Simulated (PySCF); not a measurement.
A GIAO shielding run with PySCF 2.14.0 with density-fitted response routines (density fitting, non-relativistic, gas phase) on `FC[Si@]1(C[SiH3])CCN1`, C$_{4}$H$_{12}$FNSi$_{2}$:

```
$ OMP_NUM_THREADS=1 python probes_run.py task.json out

{"job": {"kind": "nmr", "xc": "PBE0", "basis": "pcSseg-1"}, "charge": 0, "multiplicity": 1}
F      1.254091     2.543898     0.248509
C      0.060620     2.003159     0.689519
Si    -0.255025     0.305234    -0.155084
C      1.411331    -0.393681    -0.736261
Si     2.614645    -0.775437     0.686889
C     -1.778896     0.084988    -1.296731
C     -2.341006    -0.888017    -0.255670
N     -1.348976    -0.643287     0.781495
H     -0.707484     2.750682     0.482117
H      0.156937     1.896799     1.771855
H      1.888062     0.329191    -1.396661
H      1.251250    -1.296673    -1.324931
H      2.943905     0.445442     1.417232
H      3.837055    -1.364528     0.129299
H      1.995284    -1.742272     1.600783
H     -2.410747     0.954715    -1.440763
H     -1.604885    -0.374253    -2.263373
H     -3.349344    -0.642730     0.088800
H     -2.335890    -1.924705    -0.605883
H     -1.286075    -1.257846     1.575824
```

Hardware: 1 thread of an Arm Neoverse N1, shared host. The job also computes population analyses, field gradients, ring-centre shieldings.

Task: How large is the calculation?

Result: 80 electrons, 210 basis functions and 1131 auxiliary functions.

Task: How long does it take, and how much memory does it need?

Result: 66 s of wall time, with 12 SCF cycles and 4 response iterations; peak memory 1 GiB. Times on a shared host scatter by some tens of per cent.
